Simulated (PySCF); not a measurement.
# Po⁺ (polonium, charge +1): PBE0 calculation

Configuration: [Xe] 4f14 5d10 6s1 6p4, high-spin 4P determinant (an excited configuration). Calculation: PySCF 2.14, in aug-cc-pwCVTZ-DK3 with one added diffuse shell each of s, d, f type (12s10p9d6f1g, 138 functions); scalar relativity by spin-free X2C-1e.

```json
{
  "Total energy": "-22194.67 hartree",
  "One-electron energy": "-30284.93 hartree",
  "Hartree (Coulomb) energy": "8502.84 hartree",
  "Exchange-correlation energy": "-412.58 hartree",
  "⟨S²⟩": "3.7558",
  "⟨L²⟩": "2.020",
  "Sum of ⟨r⟩": "47.75 bohr",
  "Sum of ⟨r²⟩": "64.10 bohr²",
  "Traceless quadrupole moment −½Σ⟨3z² − r²⟩ along its main axis": "-2.76 e·bohr²",
  "Langevin diamagnetic susceptibility": "-50.8 ×10⁻⁶ cm³/mol",
  "Time after the integrals": "about 14 core-seconds"
}
```

```json
{"shell": "1s α", "electrons": "1", "mean orbital energy (hartree)": "-3418.62376", "spread (hartree)": "0", "rms radius, mean of both spins (bohr)": "0.0175"}
{"shell": "1s β", "electrons": "1", "mean orbital energy (hartree)": "-3418.61927", "spread (hartree)": "0", "rms radius, mean of both spins (bohr)": "0.0175"}
{"shell": "2s α", "electrons": "1", "mean orbital energy (hartree)": "-618.82719", "spread (hartree)": "0", "rms radius, mean of both spins (bohr)": "0.0706"}
{"shell": "2s β", "electrons": "1", "mean orbital energy (hartree)": "-618.82510", "spread (hartree)": "0", "rms radius, mean of both spins (bohr)": "0.0706"}
{"shell": "2p α", "electrons": "3", "mean orbital energy (hartree)": "-531.10486", "spread (hartree)": "0.00193", "rms radius, mean of both spins (bohr)": "0.0654"}
{"shell": "2p β", "electrons": "3", "mean orbital energy (hartree)": "-531.10276", "spread (hartree)": "0.00067", "rms radius, mean of both spins (bohr)": "0.0654"}
{"shell": "3s α", "electrons": "1", "mean orbital energy (hartree)": "-151.24257", "spread (hartree)": "0", "rms radius, mean of both spins (bohr)": "0.180"}
{"shell": "3s β", "electrons": "1", "mean orbital energy (hartree)": "-151.23934", "spread (hartree)": "0", "rms radius, mean of both spins (bohr)": "0.180"}
{"shell": "3p α", "electrons": "3", "mean orbital energy (hartree)": "-126.02154", "spread (hartree)": "0.00401", "rms radius, mean of both spins (bohr)": "0.183"}
{"shell": "3p β", "electrons": "3", "mean orbital energy (hartree)": "-126.01881", "spread (hartree)": "0.00252", "rms radius, mean of both spins (bohr)": "0.183"}
{"shell": "3d α", "electrons": "5", "mean orbital energy (hartree)": "-99.66021", "spread (hartree)": "0.00351", "rms radius, mean of both spins (bohr)": "0.168"}
{"shell": "3d β", "electrons": "5", "mean orbital energy (hartree)": "-99.65855", "spread (hartree)": "0.00277", "rms radius, mean of both spins (bohr)": "0.168"}
{"shell": "4s α", "electrons": "1", "mean orbital energy (hartree)": "-35.85364", "spread (hartree)": "0", "rms radius, mean of both spins (bohr)": "0.393"}
{"shell": "4s β", "electrons": "1", "mean orbital energy (hartree)": "-35.84801", "spread (hartree)": "0", "rms radius, mean of both spins (bohr)": "0.393"}
{"shell": "4p α", "electrons": "3", "mean orbital energy (hartree)": "-27.49747", "spread (hartree)": "0.00775", "rms radius, mean of both spins (bohr)": "0.420"}
{"shell": "4p β", "electrons": "3", "mean orbital energy (hartree)": "-27.49284", "spread (hartree)": "0.00534", "rms radius, mean of both spins (bohr)": "0.420"}
{"shell": "4d α", "electrons": "5", "mean orbital energy (hartree)": "-17.65734", "spread (hartree)": "0.00762", "rms radius, mean of both spins (bohr)": "0.445"}
{"shell": "4d β", "electrons": "5", "mean orbital energy (hartree)": "-17.65362", "spread (hartree)": "0.00624", "rms radius, mean of both spins (bohr)": "0.445"}
{"shell": "4f α", "electrons": "7", "mean orbital energy (hartree)": "-7.01015", "spread (hartree)": "0.00828", "rms radius, mean of both spins (bohr)": "0.468"}
{"shell": "4f β", "electrons": "7", "mean orbital energy (hartree)": "-7.00645", "spread (hartree)": "0.00687", "rms radius, mean of both spins (bohr)": "0.468"}
{"shell": "5s α", "electrons": "1", "mean orbital energy (hartree)": "-6.91674", "spread (hartree)": "0", "rms radius, mean of both spins (bohr)": "0.860"}
{"shell": "5s β", "electrons": "1", "mean orbital energy (hartree)": "-6.90233", "spread (hartree)": "0", "rms radius, mean of both spins (bohr)": "0.860"}
{"shell": "5p α", "electrons": "3", "mean orbital energy (hartree)": "-4.49918", "spread (hartree)": "0.01699", "rms radius, mean of both spins (bohr)": "0.975"}
{"shell": "5p β", "electrons": "3", "mean orbital energy (hartree)": "-4.48701", "spread (hartree)": "0.00988", "rms radius, mean of both spins (bohr)": "0.975"}
{"shell": "5d α", "electrons": "5", "mean orbital energy (hartree)": "-1.69500", "spread (hartree)": "0.02188", "rms radius, mean of both spins (bohr)": "1.25"}
{"shell": "5d β", "electrons": "5", "mean orbital energy (hartree)": "-1.67068", "spread (hartree)": "0.01192", "rms radius, mean of both spins (bohr)": "1.25"}
{"shell": "6s α", "electrons": "1", "mean orbital energy (hartree)": "-1.05888", "spread (hartree)": "0", "rms radius, mean of both spins (bohr)": "2.14"}
{"shell": "6p α", "electrons": "3", "mean orbital energy (hartree)": "-0.58079", "spread (hartree)": "0.03789", "rms radius, mean of both spins (bohr)": "2.72"}
{"shell": "6p β", "electrons": "1", "mean orbital energy (hartree)": "-0.49316", "spread (hartree)": "0", "rms radius, mean of both spins (bohr)": "2.72"}
```

Spin-orbit coupling is strong in this species (close to jj coupling), so the high-spin LS determinant is a model state, not a physical level.

Densities and radii are taken from the X2C orbitals without a picture-change correction, which distorts them close to the nucleus.
